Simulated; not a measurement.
Coupled-cluster diagnostics for GaMe2(AsH2) (C2H8AsGa).

Geometry of the singlet (PBE-D4/def2-SVP):

```xyz
12

Ga    0.144   -0.066   -0.062
C    -1.511   -0.989   -0.661
H    -1.258   -1.779   -1.398
H    -2.240   -0.294   -1.122
H    -1.996   -1.495    0.199
C     0.396    1.887   -0.319
H     1.345    2.264    0.108
H    -0.449    2.439    0.142
H     0.379    2.120   -1.406
As    1.982   -1.413    0.845
H     2.196   -0.407    1.992
H     1.012   -2.266    1.683
```

Correlated methods freeze 20 core orbitals; core or outer-core shells of Ga, As are correlated, in sets that lack core-valence functions.

Estimate the CCSD(T) correlation energy, the shares of MP2 and (T), T1 and the reference's ⟨S²⟩ for: charge 0, singlet, own geometry in def2-TZVP; and the rough time on 2 threads of AMD EPYC 7R13 on a shared host and a share (18 GiB) of an NVIDIA H100 80GB HBM3.


| state | basis | correlation (eV) | MP2 share (%) | (T) share (%) | T1 | ⟨S²⟩ (pure) | wall time |
| --- | --- | --- | --- | --- | --- | --- | --- |
| charge 0, singlet, own geometry | def2-TZVP | -24.957 | 92.0 | 3.8 | 0.012 | 0.00 (0.00) | 2.4 s |
Customary marks for T1 are 0.02 (closed shells), 0.045 (open shells) and about 0.05 (3d metals). T1 stays under 0.02 throughout.
